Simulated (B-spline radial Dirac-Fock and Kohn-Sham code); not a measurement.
# How the binding energies of Bk³⁷⁺ add up

System: the Bk³⁷⁺ ion, configuration 1s2 2s2 2p6 3s2 3p6 3d10 4s2 4p6 4d10 4f14; nuclear rms radius 5.8153 fm (A = 247).

Input file task.json (cfg lists n, l and occupation; rrms is the nuclear radius in fm):

```json
{"items": [{
  "Z": 97,
  "q": 37,
  "cfg": [[1, 0, 2], [2, 0, 2], [2, 1, 6], [3, 0, 2], [3, 1, 6], [3, 2, 10], [4, 0, 2], [4, 1, 6], [4, 2, 10], [4, 3, 14]],
  "A": 247,
  "rrms": 5.8153,
  "do": ["binding"]
}]}
```

Launch: `python xray_run.py task.json out`

Level of theory: relaxed Dirac-Fock hole states (ΔSCF) with Breit and QED corrections and a finite nucleus; a radial atomic solver. The model has no electron correlation. Energies are counted from the vacuum level.

All terms are in eV, carry their sign (relaxation lowers the binding energy) and add up to the binding energy; ⟨r⟩ is the mean radius of the orbital in the initial state.

| subshell | −ε (Koopmans) | relaxation | Breit | self-energy | vacuum polarisation | binding energy | ⟨r⟩ (bohr) |
| --- | --- | --- | --- | --- | --- | --- | --- |
| K | 133816.9 | -89.73 | -577.22 | -425.10 | 115.06 | 132839.9 | 0.013 |
| L1 | 26703.2 | -46.93 | -74.12 | -72.33 | 19.05 | 26528.9 | 0.052 |
| L2 | 25820.0 | -52.91 | -122.70 | -8.46 | 2.75 | 25638.7 | 0.042 |
| L3 | 20812.8 | -45.98 | -62.78 | -6.87 | -0.52 | 20696.6 | 0.053 |
| M1 | 7827.0 | -20.67 | -15.61 | -17.16 | 4.53 | 7778.1 | 0.135 |
| M2 | 7425.2 | -22.26 | -25.88 | -2.55 | 0.74 | 7375.3 | 0.127 |
| M3 | 6239.6 | -18.72 | -12.61 | -1.96 | -0.15 | 6206.2 | 0.146 |
| M4 | 5617.4 | -22.24 | -11.64 | 0.90 | -0.17 | 5584.3 | 0.126 |
| M5 | 5385.5 | -21.09 | -7.93 | 0.32 | -0.15 | 5356.7 | 0.131 |
| N1 | 2937.2 | -4.52 | -4.30 | -4.83 | 1.28 | 2924.8 | 0.291 |
| N2 | 2751.7 | -4.74 | -6.91 | -0.70 | 0.21 | 2739.6 | 0.288 |
| N3 | 2422.2 | -3.49 | -3.17 | -0.54 | -0.04 | 2415.0 | 0.322 |
| N4 | 2129.2 | -3.87 | -2.64 | 0.22 | -0.04 | 2122.8 | 0.315 |
| N5 | 2068.3 | -3.49 | -1.69 | 0.07 | -0.04 | 2063.1 | 0.325 |
| N6 | 1685.3 | -4.37 | -0.84 | 0.19 | -0.03 | 1680.2 | 0.304 |
| N7 | 1668.5 | -4.15 | -0.40 | 0.13 | -0.03 | 1664.1 | 0.309 |

For the deepest level, K (1s), the Breit terms make up -0.435 % of the binding energy, QED -0.233 % and orbital relaxation -0.068 %.

Spin-orbit splittings: 2p 4942.0 eV, 3p 1169.1 eV, 3d 227.6 eV, 4p 324.6 eV, 4d 59.70 eV, 4f 16.15 eV.

Going to the tabulated ground configuration of the next ion removes an electron from N7 (4f7/2), computed at 1664.1 eV. NIST lists 1550 ± 80 eV as the ionisation energy of this species (theoretical), -114.08 eV from the computed value.
